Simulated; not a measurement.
Reactions of H4INSi, SMILES `N[SiH2]I`.

Computed with an electronic-structure code on PBE0-D4/def2-TZVP structures; ΔE is electronic, products minus reactants. CCSD(T)/CBS adds triple-zeta CCSD(T) − MP2 to the extrapolated MP2 energy (def2 sets, frozen cores). This one scheme is used for every species, atoms too. Functionals use def2-TZVPP. Open shells (•) are unrestricted, without spin–orbit coupling. Spin–orbit coupling would lower the free atoms: a little for Si; strongly for I. Elements past krypton have def2 core potentials. For I outer-core shells are correlated without core-valence functions, so the limit isn't a true one: a few kJ/mol of doubt a bond, and 10 to 20 or more in all where bonds break to atoms. Each species was taken in one conformer, which may not be the lowest.

```csv
reaction,ωB97M-V (kJ/mol)
`N[SiH2]I` + `OC(F)F` → `N[SiH2]C(O)(F)F` + HI,115
`N[SiH2]I` → 4 H• + I• + N• + Si•,2126
`N[SiH2]I` + H–F → `N[SiH2]F` + HI,-63
`N[SiH2]I` + H₂ → `[SiH3]I` + NH₃,40
`N[SiH2]I` + `[AlH2][SH]` → `N[SiH2][S][AlH2]` + HI,23
`N[SiH2]I` → I• + `N[SiH2]`•,352
`N[SiH2]I` + `N[SiH](S)Cl` → `N[SiH2]S[SiH](N)Cl` + HI,17
`N[SiH2]I` + HCl → `Cl[SiH2]I` + NH₃,-34
`N[SiH2]I` + H–F → `F[SiH2]I` + NH₃,-74
`N[SiH2]I` + CH₃SH → `CS[SiH2]I` + NH₃,-4
```

(1) Give the CCSD(T)/CBS values in the same order. (An estimate is asked.)

Largest T1 diagnostic: 0.015, for `N[SiH2]`•.

Answers

(1) The program gave: 122, 2138, -55, 39, 25, 368, 22, -35, -71, -9 kJ/mol.

Wall times of runs on species here (2 to 13 atoms): PBE0-D4/def2-TZVPP single point (19 runs), 0.05 to 5.5 s each on 2 to 4 threads, plus one NVIDIA H100 GPU for one of the runs; PBE0-D4/def2-TZVP vibrational analysis (17 runs), 0.15 s to 3.6 min each on 2 to 4 threads. They ran on various AMD EPYC, Arm Neoverse and Intel Xeon processors (where recorded). Some hosts and some GPUs were shared with other jobs. The program was a development build.
